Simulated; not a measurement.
Reactions of `NC(F)([SiH3])BO`.

Program: an electronic-structure code. Geometries: PBE0-D4/def2-TZVP. ΔE: electronic, gas phase. CBS: MP2 limit from def2 TZ/QZ plus the TZ coupled-cluster correction, frozen cores. This one scheme is used for every species, atoms too. DFT in def2-TZVPP. No spin–orbit coupling; open shells (•) take unrestricted orbitals. Spin–orbit coupling would lower the free atoms: a little for B, C, F, O, Si. One conformer a species, not always the lowest.

```
                                                      reaction  CCSD(T)/CBS(def2) (kJ/mol)
               `NC(F)([SiH3])BO` + H–F → `OBF` + `NC(F)[SiH3]`                        -155
         `NC(F)([SiH3])BO` + `N#CO` → `N#COBO` + `NC(F)[SiH3]`                        -133
                 `NC(F)([SiH3])BO` + H₂ → `NC(F)[SiH3]` + `BO`                         -24
             `NC(F)([SiH3])BO` + H–F → `NC(F)(F)[SiH3]` + `BO`                          57
       `NC(F)([SiH3])BO` → B• + C• + F• + 7 H• + N• + O• + Si•                           ?
           `NC(F)([SiH3])BO` + `CCl` → `OBCCl` + `NC(F)[SiH3]`                         -23
`NC(F)([SiH3])BO` + `O[SiH2]F` → `OB[SiH](O)F` + `NC(F)[SiH3]`                          26
                 `NC(F)([SiH3])BO` + H₂ → `OBC(F)[SiH3]` + NH₃                           ?
                            `NC(F)([SiH3])BO` → `CBO[SiH](N)F`                           ?
               `NC(F)([SiH3])BO` + H₂O → `OBO` + `NC(F)[SiH3]`                        -140
```

Q: Fill in the missing values. (Estimate.)

A: the program gave: `NC(F)([SiH3])BO` → B• + C• + F• + 7 H• + N• + O• + Si•: +4699.6 kJ/mol; `NC(F)([SiH3])BO` + H₂ → `OBC(F)[SiH3]` + NH₃: -70.8 kJ/mol; `NC(F)([SiH3])BO` → `CBO[SiH](N)F`: -481.0 kJ/mol.

Largest T1 diagnostic: 0.015, for `N#COBO`.

Wall times of runs on species here (2 to 13 atoms): PBE0-D4/def2-TZVPP single point (18 runs), 0.05 to 4.9 s each on 2 to 4 threads, plus one NVIDIA H100 GPU for 2 of the runs; PBE0-D4/def2-TZVP vibrational analysis (14 runs), 0.15 s to 2.6 min each on 2 to 4 threads. They ran on various AMD EPYC and Arm Neoverse processors (where recorded). Some hosts and some GPUs were shared, so the times are rough. The program was a development build.
